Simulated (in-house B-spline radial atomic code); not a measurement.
Orbital energies and mean radii along the 82-electron series, configuration 1s2 2s2 2p6 3s2 3p6 3d10 4s2 4p6 4d10 4f14 5s2 5p6 5d10 5f5/2(2) 6s2. The effective charge is n√(-2ε), a non-relativistic measure. Computed with a B-spline radial code for spherical atoms: Dirac-Hartree-Fock, jj configuration that fills j = l - 1/2 first, finite nuclei.

For ions that NIST doesn't list, the configuration is carried over from the isoelectronic series.

| ion | Z | energy of 4f7/2 (Eh) | mean radius of 4f7/2 (bohr) | energy of 5d3/2 (Eh) | mean radius of 5d3/2 (bohr) | effective charge of 4f7/2 |
| --- | --- | --- | --- | --- | --- | --- |
| Bk15+ | 97 | -29.495 | 0.32261 | -15.229 | 0.74095 | 30.722 |
| Cf16+ | 98 | ? | ? | ? | ? | ? |
| Es17+ | 99 | -33.85 | 0.31096 | -17.951 | 0.70486 | 32.912 |
| Fm18+ | 100 | ? | ? | ? | ? | ? |
| Md19+ | 101 | -38.463 | 0.30016 | -20.857 | 0.67239 | 35.083 |
| No20+ | 102 | -40.866 | 0.29506 | -22.379 | 0.65732 | 36.162 |
| Lr21+ | 103 | -43.332 | 0.29014 | -23.945 | 0.64295 | 37.237 |
| Rf22+ | 104 | -45.86 | 0.28539 | -25.556 | 0.62924 | 38.308 |
| Db23+ | 105 | -48.452 | 0.2808 | -27.213 | 0.61612 | 39.376 |
| Sg24+ | 106 | ? | ? | ? | ? | ? |
| Bh25+ | 107 | -53.821 | 0.27207 | -30.66 | 0.59154 | 41.5 |
| Hs26+ | 108 | -56.599 | 0.26792 | -32.451 | 0.58 | 42.558 |
| Mt27+ | 109 | -59.438 | 0.26389 | -34.287 | 0.56891 | 43.612 |
| Ds28+ | 110 | -62.339 | 0.26 | -36.168 | 0.55825 | 44.664 |
| Rg29+ | 111 | -65.3 | 0.25622 | -38.093 | 0.54799 | 45.712 |

Task: Fill in the row of Cf16+.

Result: energy of 4f7/2 (Eh): -31.64; mean radius of 4f7/2 (bohr): 0.31667; energy of 5d3/2 (Eh): -16.567; mean radius of 5d3/2 (bohr): 0.72241; effective charge of 4f7/2: 31.819.

Task: Fill in the row of Fm18+.

Result: energy of 4f7/2 (Eh): -36.124; mean radius of 4f7/2 (bohr): 0.30546; energy of 5d3/2 (Eh): -19.382; mean radius of 5d3/2 (bohr): 0.68821; effective charge of 4f7/2: 34.

Task: Fill in the row of Sg24+.

Result: energy of 4f7/2 (Eh): -51.106; mean radius of 4f7/2 (bohr): 0.27636; energy of 5d3/2 (Eh): -28.914; mean radius of 5d3/2 (bohr): 0.60357; effective charge of 4f7/2: 40.44.

Task: How does the screening of 4f7/2 change?

Result: Z less the effective charge goes from 66.28 at Z = 97 to 65.29 at Z = 111.

Cost: 15 timed runs behind this took 0.89 to 1.5 s of wall time each (median 1.3 s), on one thread (processor not recorded).
